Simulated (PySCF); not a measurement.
**Size series: oligomers**

All values: TDA CAM-B3LYP/6-31G*, gas phase, PySCF SCF with an in-house response code, fitting set def2-universal-JFIT up to Ne and JKFIT beyond, grid level 1 (kernel 0), vertical, one conformer each, geometries GFN2-xTB; core orbitals frozen in the response, virtual orbitals above 1.5 Eh left out. The lowest 6 singlets were sought, and the brightest is taken among them. The runs took 3 to 30 CPU minutes each on shared server CPUs.

Without diffuse functions Rydberg states are missing, so unbound LUMOs, wide gaps and states within about 2 eV of the ionisation energy come out too high, and electron affinities are rough. The basis has no diffuse functions, so the polarisability comes out too low.

```
repeat units                                                 system    formula  HOMO-LUMO gap / eV  S1 / eV  T1 (TDA) / eV  LUMO / eV  polarisability / bohr³
           7                          C[Si](C)(C)CCCCCCC[Si](C)(C)C  C13H32Si2               12.09     8.99           8.54       3.34                     176
           8                         C[Si](C)(C)CCCCCCCC[Si](C)(C)C  C14H34Si2               11.87     8.87           8.46       3.13                     185
           9                        C[Si](C)(C)CCCCCCCCC[Si](C)(C)C  C15H36Si2               12.10     8.99           8.53       3.34                     197
          10                       C[Si](C)(C)CCCCCCCCCC[Si](C)(C)C  C16H38Si2               12.05     8.97           8.52       3.34                     208
          16                 C[Si](C)(C)CCCCCCCCCCCCCCCC[Si](C)(C)C  C22H50Si2               11.85     8.86           8.38       3.11                     269
          23          C[Si](C)(C)CCCCCCCCCCCCCCCCCCCCCCC[Si](C)(C)C  C29H64Si2               11.84     8.92           8.42       3.08                     340
          31  C[Si](C)(C)CCCCCCCCCCCCCCCCCCCCCCCCCCCCCCC[Si](C)(C)C  C37H80Si2               11.96     8.93           8.42       3.03                     422
```

Hardware for the timed run behind this: 4 threads of AMD EPYC 9R45. The host was shared with other jobs.
